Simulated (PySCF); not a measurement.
# From a computed spectrum to the compound

A species of 7 atoms with charge 1 has these harmonic modes (PBE0, small Gaussian bases with core potentials, PySCF 2.14.0):

| cm⁻¹ | km/mol | symmetry |
| --- | --- | --- |
| 24 | 0.3 | a1 |
| 89 | 6.3 | b2 |
| 93 | 0.0 | a2 |
| 108 | 37.4 | b1 |
| 155 | 15.4 | a1 |
| 309 | 36.9 | a1 |
| 310 | 220.7 | b2 |
| 522 | 17.4 | b2 |
| 526 | 14.2 | a1 |
| 528 | 0.0 | a2 |
| 532 | 26.8 | b1 |
| 1027 | 124.9 | b2 |
| 1032 | 16.7 | a1 |
| 2000 | 3389.4 | b2 |
| 2048 | 1047.9 | a1 |

Q: Which species is it, and in which structure?

A: [La(NCS)2]+ (singlet):
```xyz
7

La    0.0000    0.0000   -1.1294
N     1.7776    0.0000    0.1629
C     2.6832    0.0000    0.9804
S     3.8475    0.0000    2.0140
N    -1.7776    0.0000    0.1629
C    -2.6832    0.0000    0.9804
S    -3.8475    0.0000    2.0140
```
Ideal gas at 298.15 K and 1 bar: S = 410.0 J/(mol K), Cp = 110.8 J/(mol K), H − H(0 K) = 24.2 kJ/mol (rigid rotor, harmonic modes, spin degeneracy alone; the modes under 60 cm⁻¹ make these uncertain). 
 The answer isn't unique; the calculation gave this one.

The PySCF run behind this (7 atoms in its input) took 1.9 min on 2 threads of Arm Neoverse V1. The host was shared with other jobs.
